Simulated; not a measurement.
Consider the ligand exchange at the In–N bond: `O=C=[N][InH2]` + HBr → `[Br][InH2]` + `N=C=O`.

Program: an electronic-structure code. Geometries: PBE0-D4/def2-TZVP. ΔE: electronic, gas phase. CCSD(T)/CBS is the MP2 limit (def2-TZVPP, def2-QZVPP) plus CCSD(T) − MP2 in def2-TZVPP, frozen cores. This one scheme is used for every species. DFT in def2-TZVPP. def2 core potentials past Kr. For Br, In outer-core shells are correlated without core-valence functions, which leaves a few kJ/mol of doubt a bond. Scalar relativity is left out up to krypton. Each species was taken in one conformer, which may not be the lowest.

```tsv
level	ΔE (kJ/mol)
PBE0-D4	-75.3
B2PLYP	-68.8
```

Q: What does CCSD(T)/CBS give? (Best estimate.)

A: the program gave: -66.3 kJ/mol. The listed levels differ from it by -9.0, -2.5 kJ/mol.

Q: What do rigid-rotor, harmonic-oscillator terms from PBE0-D4/def2-TZVP frequencies (298.15 K, 1 bar) make of the CCSD(T)/CBS value? (Best estimate.)

A: Computed: ΔZPE = +7.9 kJ/mol, ΔH = -60.4 kJ/mol, ΔS = -1 J/(mol·K), ΔG = -60.1 kJ/mol.

Largest T1 diagnostic among the species: 0.018.

In def2-TZVPP, CCSD(T) changes the Hartree–Fock value by +12.3 kJ/mol (the triples alone add +1.0 kJ/mol) and MP2 changes it by +12.1 kJ/mol. Leaving LDA and LC-ωPBE aside and taking each functional with its dispersion term where it has one, the values, not all of them listed here, spread over 7.9 kJ/mol, from r2SCAN0-D4 to CAM-B3LYP-D4.

CCSD(T)/CBS has its own doubt, a few kJ/mol and more with outer-core shells, so smaller differences from it don't rank the levels.

Wall times of runs on species here (2 to 6 atoms): LC-wPBE/def2-TZVPP single point (3 runs), 0.55 to 1.2 s each; B3LYP-D4/def2-TZVPP single point (4 runs), 0.55 to 1.6 s each; CCSD(T)/def2-TZVPP single point (4 runs), 0.89 to 11 s each; CCSD(T)/def2-QZVPP single point (3 runs), 6.5 to 28 s each. They ran on 2 to 4 threads of various AMD EPYC and Intel Xeon processors (where recorded). Some hosts were shared with other jobs. The program was a development build.
